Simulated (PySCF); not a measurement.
Someone meant to run DF-MP2/def2-SVP in PySCF on CH$_{5}$BO (SMILES BOC), singlet, geometry from GFN2-xTB.

PySCF was given this input:
```python
from pyscf import gto, scf, mp

mol = gto.Mole()
mol.atom = '''
    B    -0.284439    0.107696    1.267320
    H    -1.175343    0.522671    1.904462
    H     0.676808   -0.367679    1.765657
    O    -0.428169    0.207539   -0.041433
    C     0.514637   -0.225261   -0.988191
    H     1.397500   -0.662278   -0.513068
    H     0.044465   -0.969866   -1.635163
    H     0.816297    0.629928   -1.597881
'''
mol.basis = 'def2-svp'
mol.charge = 0
mol.spin = 0
mol.verbose = 3
mol.build()

mf = scf.RHF(mol)
mf = mf.density_fit(auxbasis='def2-universal-jkfit')
mf.kernel()

pt = mp.MP2(mf)
pt.kernel()
print('E(MP2) = %.10f' % pt.e_tot)
```

What the program printed (banner, timings and long lists left out):

```
converged SCF energy = -140.241139907901
E(DFRMP2) = -140.664732176502  E_corr = -0.423592268601306
E(SCS-DFRMP2) = -140.666073730471  E_corr = -0.424933822570124
E(MP2) = -140.6647321765
```

Why isn't this the intended calculation, and what should change?

frozen was left out, so core electrons are correlated in a valence basis. The run ends without an error, but with the wrong result: -140.66473 Eh against -140.65638 Eh for the correct input (-5.24 kcal/mol). Signs: MP2 correlation energy -0.4236 Eh in place of -0.4152 Eh. Mend: frozen=3.
```diff
-pt = mp.MP2(mf)
+pt = mp.MP2(mf, frozen=3)
 pt.kernel()
```
